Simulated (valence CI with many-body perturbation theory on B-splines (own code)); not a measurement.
Results of a calculation; reference values are marked as such.
## Sensitivity of CI+MBPT for Ac LXXXIII

Method: valence CI with perturbative core correlation (CI+MBPT): five valence electrons over a frozen Dirac-Fock core [He], radial functions for each j: 6 s, 6 p, 5 d, 3 f, 1 g, with the one-electron correlation potential Σ1 (screened to all orders), the two-electron term Σ2, the three-electron term Σ3, Breit, model QED; selected single and double excitations, second order for the rest, scaled by the run's own slope (own B-spline code, finite nucleus).

The last digits are not significant, and no measured levels were compared; by estimate large intervals hold to a few tenths of a per cent, small ones and those within an open d or f shell to about a per cent. Among the levels kept, up to 1800 cm⁻¹ of a level comes from second order outside the variational space, and about a tenth of that is noise between levels of different J, which matters for small intervals.

The reference run has the lowest level (2s^2 2p1/2^2 2p3/2) J=3/2 and an ionisation energy of 24757.6 eV. Its largest variational space holds 10000 state functions.

Levels are named by their leading jj configuration (3d3/2^4 stands for four electrons in 3d with j = 3/2), which in mixed levels can hold well under half, so a name can repeat and another be missing. Letters in brackets count levels of one name in rising energy.

Changed runs:
A. correlating orbitals by l 3 3 3 2 1 → 1 1 5 1 3
B. highest l in the core sums 6 → 3
C. hole-hole ladder in Σ2 on → off
D. box radius (bohr) 0.70323 → 0.44 (bad on purpose)

Excitation energies of the reference run in Ry, and shifts in cm⁻¹:

```tsv
Level	Reference	A	B	C	D
(2s^2 2p1/2 2p3/2^2) J=3/2	246.11	-813	+53	-64	-28
(2s^2 2p1/2 2p3/2^2) J=5/2	247.71	-974	+53	-64	-35
(2s^2 2p1/2 2p3/2^2) J=1/2	253.10	-928	+53	+22	+3.2
(2s 2p1/2^2 2p3/2^2) J=5/2	280.76	-2116	-54	-283	-175
(2s 2p1/2^2 2p3/2^2) J=1/2	290.99	-2185	-54	-195	-119
(2s 2p1/2^2 2p3/2^2) J=3/2	291.08	-2250	-54	-283	-161
(2s^2 2p3/2^3) J=3/2	500.06	-1705	+105	-39	-35
(2s 2p1/2 2p3/2^3) J=3/2 [a]	529.76	-2586	-1.2	-306	-170
(2s 2p1/2 2p3/2^3) J=5/2	532.97	-2885	-1.2	-306	-184
(2s 2p1/2 2p3/2^3) J=1/2	539.84	-2897	-1.2	-306	-167
(2s 2p1/2 2p3/2^3) J=3/2 [b]	540.18	-2862	-1.2	-306	-170
(2p1/2^2 2p3/2^3) J=3/2	578.40	-4278	-107	-213	-260
Ionisation energy (eV)	24757.6	+0.067	+0.0077	+0.0002	-0.0074
```

Cost: 4 timed runs behind this took 10 to 11 s of wall time each, on one thread of Intel Xeon Platinum 8488C (Sapphire Rapids). The hosts were shared with other jobs.
